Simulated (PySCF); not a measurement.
Isomers of C7H12FNSi, mass 157.072 u with the commonest isotopes. Computed with PBE0/pcSseg-1 in PySCF (dipole) on a GFN2-xTB geometry, gas phase. One conformer each, none proved a minimum here; rigid rotors.

Problem. Order these by dipole moment, largest first.
A. `[CH3:1][CH2:2][C@@H:3]1[CH2:4][C@H:5]([C:6]#[N:7])[C@@H:8]([F:9])[SiH2:10]1` with C1–C2–C3–C4 -64°, C2–C3–C4–C5 -164°, C3–C4–C5–C6 173°, C4–C5–C8–F9 -156°, C5–C8–Si10–C3 11°
B. `[CH3:1][CH2:2][C@@H:3]1[CH2:4][C@@H:5]([C:6]#[N:7])[C@H:8]1[SiH2:9][F:10]` with C1–C2–C3–C4 -71°, C5–C8–Si9–F10 -175°, C2–C3–C4–C5 -129°, C3–C4–C5–C6 -107°, C4–C5–C8–Si9 -131°, C2–C3–C8–C5 129°
C. `[CH3:1][C@@:2]1([F:3])[CH2:4][CH2:5][SiH2:6][C@H:7]([C:8]#[N:9])[CH2:10]1` with C1–C2–C4–C5 64°, C2–C4–C5–Si6 56°, C4–C5–Si6–C7 -44°, C5–Si6–C7–C8 166°

Solution. A (5.13 D), C (4.69 D), B (3.78 D).

Problem. Order these by rotational constant A, largest first.
A. `[CH3:1][CH2:2][C@@H:3]1[CH2:4][CH2:5][C@:6]([F:7])([C:8]#[N:9])[SiH2:10]1` with C1–C2–C3–C4 -177°, C2–C3–C4–C5 -167°, C3–C4–C5–C6 51°, C4–C5–C6–F7 -154°, C5–C6–Si10–C3 9°
B. `[CH3:1][CH2:2][C@@H:3]1[CH2:4][C@H:5]([C:6]#[N:7])[C@@H:8]([F:9])[SiH2:10]1` with C1–C2–C3–C4 -64°, C2–C3–C4–C5 -164°, C3–C4–C5–C6 173°, C4–C5–C8–F9 -156°, C5–C8–Si10–C3 11°
C. `[CH3:1][C@@:2]1([F:3])[CH2:4][CH2:5][SiH2:6][C@H:7]([C:8]#[N:9])[CH2:10]1` with C1–C2–C4–C5 64°, C2–C4–C5–Si6 56°, C4–C5–Si6–C7 -44°, C5–Si6–C7–C8 166°
D. `[CH3:1][CH2:2][C@@H:3]1[CH2:4][C@@H:5]([C:6]#[N:7])[C@H:8]1[SiH2:9][F:10]` with C1–C2–C3–C4 -71°, C5–C8–Si9–F10 -175°, C2–C3–C4–C5 -129°, C3–C4–C5–C6 -107°, C4–C5–C8–Si9 -131°, C2–C3–C8–C5 129°

Solution. A (1966 MHz), C (1627 MHz), B (1557 MHz), D (1210 MHz).

Problem. Order these by out-of-plane moment Σ m c² = (Ia + Ib − Ic)/2, largest first.
A. `[CH3:1][C@@:2]1([F:3])[CH2:4][CH2:5][SiH2:6][C@H:7]([C:8]#[N:9])[CH2:10]1` with C1–C2–C4–C5 64°, C2–C4–C5–Si6 56°, C4–C5–Si6–C7 -44°, C5–Si6–C7–C8 166°
B. `[CH3:1][CH2:2][C@@H:3]1[CH2:4][CH2:5][C@:6]([F:7])([C:8]#[N:9])[SiH2:10]1` with C1–C2–C3–C4 -177°, C2–C3–C4–C5 -167°, C3–C4–C5–C6 51°, C4–C5–C6–F7 -154°, C5–C6–Si10–C3 9°
C. `[CH3:1][CH2:2][C@@H:3]1[CH2:4][C@H:5]([C:6]#[N:7])[C@@H:8]([F:9])[SiH2:10]1` with C1–C2–C3–C4 -64°, C2–C3–C4–C5 -164°, C3–C4–C5–C6 173°, C4–C5–C8–F9 -156°, C5–C8–Si10–C3 11°
D. `[CH3:1][CH2:2][C@@H:3]1[CH2:4][C@@H:5]([C:6]#[N:7])[C@H:8]1[SiH2:9][F:10]` with C1–C2–C3–C4 -71°, C5–C8–Si9–F10 -175°, C2–C3–C4–C5 -129°, C3–C4–C5–C6 -107°, C4–C5–C8–Si9 -131°, C2–C3–C8–C5 129°

Solution. B (122.21 u·Å²), A (64.92 u·Å²), D (40.98 u·Å²), C (26.52 u·Å²).

```csv
SMILES,point group,Ia (u·Å²),Ib (u·Å²),Ic (u·Å²),κ,μa (D),μb (D),μc (D)
C[C@@]1(F)CC[SiH2][C@H](C#N)C1,C1,310.68,574.76,755.60,-0.56,3.09,3.09,1.72
CC[C@@H]1CC[C@](F)(C#N)[SiH2]1,C1,257.05,723.46,736.10,-0.98,4.19,0.17,2.17
CC[C@@H]1C[C@H](C#N)[C@@H](F)[SiH2]1,C1,324.48,642.40,913.85,-0.53,4.83,1.70,0.36
CC[C@@H]1C[C@@H](C#N)[C@H]1[SiH2]F,C1,417.73,550.83,886.60,0.09,3.29,0.29,1.85
```

Cost: 4 timed runs behind this (PBE0/pcSseg-1 NMR shielding; inputs of 22 atoms) needed 56 s to 2.6 min of wall time each, on one thread of Arm Neoverse V2 or Intel Xeon at 2.5 GHz (where recorded). Some hosts were shared with other jobs.
